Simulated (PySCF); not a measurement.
C₅H₁₆N₃Si, doublet, geometry from GFN2-xTB; MP2/STO-3G (PySCF).

Input for PySCF:
```python
from pyscf import gto, scf, mp

mol = gto.Mole()
mol.atom = '''
    C    -0.58603532    2.84199175   -0.30860513
    N    -0.77325389    1.45884864   -0.49758314
    Si   -0.31609404    0.18977654    0.48854006
    N    -0.99614097   -1.21302385   -0.25631308
    C    -2.27601054   -1.13612976   -0.89264503
    C    -0.69106025   -2.51509937    0.25636449
    N     1.42787167   -0.04160229    0.38868197
    C     2.03486924   -0.60846799   -0.77782973
    C     2.26430076    0.89217977    1.06958990
    H    -1.03280564    3.22133306    0.61865679
    H    -1.00804880    3.37977101   -1.16277992
    H     0.48553630    3.08491704   -0.26505166
    H    -0.50377803    0.17048094    1.95346205
    H    -3.09516787   -1.31053872   -0.18244848
    H    -2.34861457   -1.88699442   -1.68515268
    H    -2.38761198   -0.14248525   -1.31535587
    H    -1.43316647   -2.84431024    0.99642341
    H     0.28743743   -2.50214945    0.72777611
    H    -0.68498878   -3.24950187   -0.55665588
    H     2.86037887   -1.26862737   -0.48826881
    H     1.29058861   -1.18251521   -1.32089627
    H     2.44030214    0.16610693   -1.43958838
    H     1.77538119    1.22025957    1.98306097
    H     2.46947953    1.77831940    0.45142311
    H     3.22467401    0.43265941    1.32108733
'''
mol.basis = 'sto-3g'
mol.spin = 1
mol.verbose = 4
mol.build()

mf = scf.UHF(mol)
mf.kernel()

pt = mp.MP2(mf)
pt.kernel()
print('E(MP2) = %.10f' % pt.e_tot)
```

Output, abridged:

```
PySCF version 2.14.0

[INPUT] verbose = 4
[INPUT] num. atoms = 25
[INPUT] num. electrons = 81
[INPUT] charge = 0
[INPUT] spin (= nelec alpha-beta = 2S) = 1
[INPUT] symmetry False subgroup None
[INPUT] Mole.unit = angstrom
[INPUT] Symbol           X                Y                Z      unit          X                Y                Z       unit  Magmom
[INPUT]  1 C     -0.586035320000   2.841991750000  -0.308605130000 AA   -1.107446254122   5.370586055773  -0.583179176336 Bohr   0.0
[INPUT]  2 N     -0.773253890000   1.458848640000  -0.497583140000 AA   -1.461238076855   2.756824386794  -0.940295858801 Bohr   0.0
[INPUT]  3 Si    -0.316094040000   0.189776540000   0.488540060000 AA   -0.597331165207   0.358625685468   0.923206914279 Bohr   0.0
[INPUT]  4 N     -0.996140970000  -1.213023850000  -0.256313080000 AA   -1.882433614759  -2.292282859065  -0.484361523344 Bohr   0.0
[INPUT]  5 C     -2.276010540000  -1.136129760000  -0.892645030000 AA   -4.301036577223  -2.146974088368  -1.686854633154 Bohr   0.0
[INPUT]  6 C     -0.691060250000  -2.515099370000   0.256364490000 AA   -1.305914608073  -4.752848985366   0.484458674164 Bohr   0.0
[INPUT]  7 N      1.427871670000  -0.041602290000   0.388681970000 AA    2.698286397325  -0.078616934255   0.734502472856 Bohr   0.0
[INPUT]  8 C      2.034869240000  -0.608467990000  -0.777829730000 AA    3.845345562902  -1.149837856665  -1.469885161244 Bohr   0.0
[INPUT]  9 C      2.264300760000   0.892179770000   1.069589900000 AA    4.278908300045   1.685975419177   2.021231976601 Bohr   0.0
[INPUT] 10 H     -1.032805640000   3.221333060000   0.618656790000 AA   -1.951719799506   6.087437239407   1.169091898203 Bohr   0.0
[INPUT] 11 H     -1.008048800000   3.379771010000  -1.162779920000 AA   -1.904936152196   6.386841572645  -2.197335591944 Bohr   0.0
[INPUT] 12 H      0.485536300000   3.084917040000  -0.265051660000 AA    0.917530630535   5.829648322604  -0.500875046261 Bohr   0.0
[INPUT] 13 H     -0.503778030000   0.170480940000   1.953462050000 AA   -0.952002504273   0.322162286058   3.691508269231 Bohr   0.0
[INPUT] 14 H     -3.095167870000  -1.310538720000  -0.182448480000 AA   -5.849019583853  -2.476559256438  -0.344777659043 Bohr   0.0
[INPUT] 15 H     -2.348614570000  -1.886994420000  -1.685152680000 AA   -4.438238309463  -3.565902652382  -3.184477043277 Bohr   0.0
[INPUT] 16 H     -2.387611980000  -0.142485250000  -1.315355870000 AA   -4.511932733931  -0.269258099290  -2.485662350639 Bohr   0.0
[INPUT] 17 H     -1.433166470000  -2.844310240000   0.996423410000 AA   -2.708292119210  -5.374967366896   1.882967349005 Bohr   0.0
[INPUT] 18 H      0.287437430000  -2.502149450000   0.727776110000 AA    0.543178020649  -4.728377183231   1.375297527901 Bohr   0.0
[INPUT] 19 H     -0.684988780000  -3.249501870000  -0.556655880000 AA   -1.294441192600  -6.140668575562  -1.051927158829 Bohr   0.0
[INPUT] 20 H      2.860378870000  -1.268627370000  -0.488268810000 AA    5.405332676793  -2.397358283427  -0.922694326067 Bohr   0.0
[INPUT] 21 H      1.290588610000  -1.182515210000  -1.320896270000 AA    2.438859012383  -2.234629885033  -2.496132189260 Bohr   0.0
[INPUT] 22 H      2.440302140000   0.166106930000  -1.439588380000 AA    4.611502705790   0.313896605092  -2.720427770306 Bohr   0.0
[INPUT] 23 H      1.775381190000   1.220259570000   1.983060970000 AA    3.354984215804   2.305956388180   3.747442121614 Bohr   0.0
[INPUT] 24 H      2.469479530000   1.778319400000   0.451423110000 AA    4.666639981920   3.360536628001   0.853066044199 Bohr   0.0
[INPUT] 25 H      3.224674010000   0.432659410000   1.321087330000 AA    6.093750719903   0.817607790116   2.496493240333 Bohr   0.0

nuclear repulsion = 601.433714263879
number of shells = 45
number of NR pGTOs = 195
number of NR cGTOs = 65
basis = sto-3g
ecp = {}

******** <class 'pyscf.scf.uhf.UHF'> ********
method = UHF
initial guess = minao
damping factor = 0
level_shift factor = 0
DIIS = <class 'pyscf.scf.diis.CDIIS'>
diis_start_cycle = 1
diis_space = 8
diis_damp = 0
SCF conv_tol = 1e-09
SCF conv_tol_grad = None
SCF max_cycles = 50
direct_scf = True
direct_scf_tol = 1e-13
number electrons alpha = 41  beta = 40
Set gradient conv threshold to 3.16228e-05
init E= -644.797089541782

cycle= 1 E= -642.924082927713  delta_E= 1.87  |g|= 0.442  |ddm|= 4.26
cycle= 2 E= -643.090296918309  delta_E= -0.166  |g|= 0.281  |ddm|= 1.02
cycle= 3 E= -643.147281460184  delta_E= -0.057  |g|= 0.09  |ddm|= 0.397
cycle= 4 E= -643.167817689085  delta_E= -0.0205  |g|= 0.0463  |ddm|= 0.29
cycle= 5 E= -643.1733655083  delta_E= -0.00555  |g|= 0.0203  |ddm|= 0.174
cycle= 6 E= -643.174537455622  delta_E= -0.00117  |g|= 0.0137  |ddm|= 0.0734
cycle= 7 E= -643.175343437484  delta_E= -0.000806  |g|= 0.00858  |ddm|= 0.0742
cycle= 8 E= -643.175728277528  delta_E= -0.000385  |g|= 0.00753  |ddm|= 0.0393
cycle= 9 E= -643.17630841227  delta_E= -0.00058  |g|= 0.00627  |ddm|= 0.0673
cycle= 10 E= -643.177146958962  delta_E= -0.000839  |g|= 0.00383  |ddm|= 0.139
cycle= 11 E= -643.177411104112  delta_E= -0.000264  |g|= 0.00198  |ddm|= 0.0879
cycle= 12 E= -643.177467513403  delta_E= -5.64e-05  |g|= 0.000621  |ddm|= 0.0528
cycle= 13 E= -643.177469380842  delta_E= -1.87e-06  |g|= 0.000228  |ddm|= 0.00818
cycle= 14 E= -643.177469534354  delta_E= -1.54e-07  |g|= 0.000102  |ddm|= 0.00196
cycle= 15 E= -643.177469554175  delta_E= -1.98e-08  |g|= 4.02e-05  |ddm|= 0.000424
cycle= 16 E= -643.177469557537  delta_E= -3.36e-09  |g|= 1.38e-05  |ddm|= 0.000175
cycle= 17 E= -643.177469557901  delta_E= -3.64e-10  |g|= 3.95e-06  |ddm|= 5.4e-05
Extra cycle  E= -643.177469557924  delta_E= -2.3e-11  |g|= 2.35e-06  |ddm|= 8.57e-06
converged SCF energy = -643.177469557924  <S^2> = 0.75885786  2S+1 = 2.0088383

******** <class 'pyscf.mp.ump2.UMP2'> ********
nocc = (np.int64(41), np.int64(40)), nmo = (65, 65)
E(UMP2) = -643.590574773589  E_corr = -0.41310521566451
E(SCS-UMP2) = -643.627702910349  E_corr = -0.450233352425183
E_corr(same-spin) = -0.0524918150448791
E_corr(oppo-spin) = -0.360613400619631
E(MP2) = -643.5905747736
```
